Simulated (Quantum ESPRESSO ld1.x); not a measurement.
The numbers below are computed, except where a source is named.
Fm XXXIII, configuration [Xe] 4f14.

Code: ld1.x of Quantum ESPRESSO 7.5. Model: Dirac Kohn-Sham, PBEsol, spin-unpolarised, spherical densities, point nucleus.

Energy parts (hartree):
part                     energy
total                 -34468.37
kinetic                44834.04
electron-nucleus      -88929.83
Hartree                10141.06
exchange-correlation    -513.64

Orbitals (lengths in bohr, moments of r in powers of bohr; <r^-3> diverges for s and p1/2; r(max) is where P^2 peaks):
| orbital | occ. | eigenvalue (hartree) | <r^4> | <r^-3> | r(max) | <r^2> | small-component weight |
|---|---|---|---|---|---|---|---|
| 1s1/2 | 2 | -5273.43 | 1.231e-07 | - | 0.0069 | 0.0002040 | 1.56e-01 |
| 2s1/2 | 2 | -1046.30 | 0.00001595 | - | 0.042 | 0.002964 | 3.74e-02 |
| 2p1/2 | 2 | -1012.18 | 8.893e-06 | - | 0.030 | 0.002003 | 3.75e-02 |
| 2p3/2 | 4 | -797.036 | 0.00001967 | 48050 | 0.040 | 0.003159 | 3.05e-02 |
| 3s1/2 | 2 | -296.759 | 0.0005651 | - | 0.120 | 0.01924 | 1.30e-02 |
| 3p1/2 | 2 | -281.413 | 0.0004721 | - | 0.111 | 0.01714 | 1.30e-02 |
| 3p3/2 | 4 | -230.612 | 0.0008378 | 12410 | 0.130 | 0.02314 | 1.09e-02 |
| 3d3/2 | 4 | -207.442 | 0.0005171 | 2229 | 0.100 | 0.01715 | 1.08e-02 |
| 3d5/2 | 6 | -197.683 | 0.0006052 | 1626 | 0.105 | 0.01872 | 1.03e-02 |
| 4s1/2 | 2 | -103.765 | 0.01075 | - | 0.266 | 0.08681 | 4.94e-03 |
| 4p1/2 | 2 | -96.7039 | 0.01068 | - | 0.262 | 0.08557 | 4.83e-03 |
| 4p3/2 | 4 | -82.6687 | 0.01751 | 3500 | 0.297 | 0.1102 | 4.04e-03 |
| 4d3/2 | 4 | -71.7921 | 0.01713 | 604.8 | 0.283 | 0.1064 | 3.84e-03 |
| 4d5/2 | 6 | -69.2737 | 0.01945 | 428.8 | 0.295 | 0.1136 | 3.66e-03 |
| 4f5/2 | 6 | -54.9962 | 0.01688 | 112.9 | 0.243 | 0.1002 | 3.33e-03 |
| 4f7/2 | 8 | -54.2802 | 0.01788 | 104.6 | 0.247 | 0.1033 | 3.26e-03 |
| 5s1/2 | 2 | -47.6171 | 0.1379 | - | 0.529 | 0.3187 | 1.96e-03 |
| 5p1/2 | 2 | -44.5441 | 0.1502 | - | 0.533 | 0.3311 | 1.88e-03 |
| 5p3/2 | 4 | -40.1253 | 0.2218 | 1141 | 0.596 | 0.4039 | 1.65e-03 |

The highest occupied level is 5p3/2 at -1091.9 eV. For comparison, the ionisation energy in NIST's Atomic Spectra Database is 1110 eV (theoretical). In exact Kohn-Sham theory the highest level is minus the ionisation energy, but local and semilocal functionals leave it too shallow, through self-interaction and a potential that decays too fast; potentials with the right tail come closer. Summed over all electrons, <r^2> = 6.605 bohr^2, which gives a Langevin (diamagnetic) susceptibility term of -5.23 x 10^-6 cm^3/mol. The density falls to 0.001 e/bohr^3 at r = 1.35 bohr.

Cost: the run behind this needed 0.7 s on one thread (processor not recorded).
